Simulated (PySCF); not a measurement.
1,1,2-trichloroprop-1-ene (C₃H₃Cl₃), SMILES CC(Cl)=C(Cl)Cl. Atoms are numbered in the order given.

```xyz
9

C     -2.0631     0.8813     0.0000
C     -0.5811     0.6829     0.0000
Cl     0.3558     2.1531     0.0000
C      0.0662    -0.5129     0.0000
Cl    -0.8008    -2.0215     0.0000
Cl     1.7865    -0.6696     0.0000
H     -2.5929    -0.0879     0.0000
H     -2.3727     1.4628     0.8931
H     -2.3727     1.4628    -0.8931
```

The structure is a stationary point at PBE-D3(BJ)/def2-SVP.

Calculation: ωB97X/def2-TZVP run with PySCF.

Atomic charges (e):

```
atom  Löwdin  meta-Löwdin  Mulliken    IAO
----  ------  -----------  --------  -----
C1     -0.30        -0.33     -0.32  -0.41
C2     -0.52         0.02      0.02  -0.01
Cl3     0.40        -0.04     -0.05  -0.02
C4     -0.79        -0.03     -0.01  -0.07
Cl5     0.39        -0.02     -0.04   0.00
Cl6     0.41         0.00     -0.02   0.02
H7      0.13         0.13      0.14   0.16
H8      0.14         0.13      0.14   0.16
H9      0.14         0.13      0.14   0.16
```

**Question.** Give the Mayer and Wiberg (Löwdin basis) orders of the bonds. (Estimate from the structure and the level; the computed values follow.)

**Answer.** 
| bond | Mayer | Wiberg |
|---|---|---|
| C1–C2 | 0.94 | 1.30 |
| C2–Cl3 | 1.15 | 1.64 |
| C2–C4 | 1.77 | 1.95 |
| C4–Cl5 | 1.16 | 1.69 |
| C4–Cl6 | 1.21 | 1.73 |
| C1–H7 | 0.98 | 0.88 |
| C1–H8 | 0.96 | 0.88 |
| C1–H9 | 0.96 | 0.88 |
